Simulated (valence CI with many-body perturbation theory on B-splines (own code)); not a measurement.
**Sg43+: what the settings do**

Computed by relativistic CI+MBPT: three valence electrons over a frozen Dirac-Fock core [Kr] 4d10 4f14, radial functions for each j: 6 s, 6 p, 5 d, 3 f, 1 g, with the one-electron correlation potential Σ1 (screened to all orders), the two-electron term Σ2, the three-electron term Σ3, Breit, model QED; selected single and double excitations, second order for the rest, scaled by the run's own slope (own B-spline code, finite nucleus).

The last digits are not significant, and no measured levels were compared; by estimate large intervals hold to a few tenths of a per cent, small ones and those within an open d or f shell to about a per cent. The list stops below the first excitations out of the core. The start configuration was taken from a lighter ion of the sequence.

The reference run has the lowest level (5s^2 5p1/2) J=1/2 and an ionisation energy of 1859.75 eV. Its largest variational space holds 1697 state functions.

Levels are named by their leading jj configuration (3d3/2^4 stands for four electrons in 3d with j = 3/2), which in mixed levels can hold well under half, so a name can repeat and another be missing. Letters in brackets count levels of one name in rising energy.

Changed runs:
A. scale of Σ1 1 → 0; scale of Σ2 1 → 0; three-electron term on → off
B. cutoff of virtual states (hartree) 22472 → 118000
C. selection threshold (hartree) 2e-08 → 1e-06
D. start configuration 5s2 5p1 → 5s2 5p2 (bad on purpose)

Excitation energies of the reference run in cm⁻¹, and shifts in cm⁻¹:

| Level | Reference | A | B | C |
| --- | --- | --- | --- | --- |
| (5s 5p1/2^2) J=1/2 | 797863 | -359 | -5.7 | +0.1 |
| (5s^2 5p3/2) J=3/2 | 1517400 | -10837 | +18 | 0 |
| (5s 5p1/2 5p3/2) J=3/2 [a] | 2224380 | -17971 | +12 | -0.1 |
| (5s 5p1/2 5p3/2) J=5/2 | 2281510 | -14029 | +12 | -0.2 |
| (5s 5p1/2 5p3/2) J=3/2 [b] | 2351270 | -7122 | +12 | -0.3 |
| (5s 5p1/2 5p3/2) J=1/2 | 2356620 | -3237 | +12 | -0.1 |
| Ionisation energy (eV) | 1859.75 | -3.95 | +0.0028 | 0 |

Run D: It gave no result: the electrons of core and valence do not add up to the charge. The program said: "core and valence hold 64 electrons, the ion has 63".

Time and hardware: 4 of the runs behind this needed 36 to 50 s of wall time each, on one thread of AMD EPYC 9R45 (Zen 5). The hosts were shared with other jobs, which can slow a run.
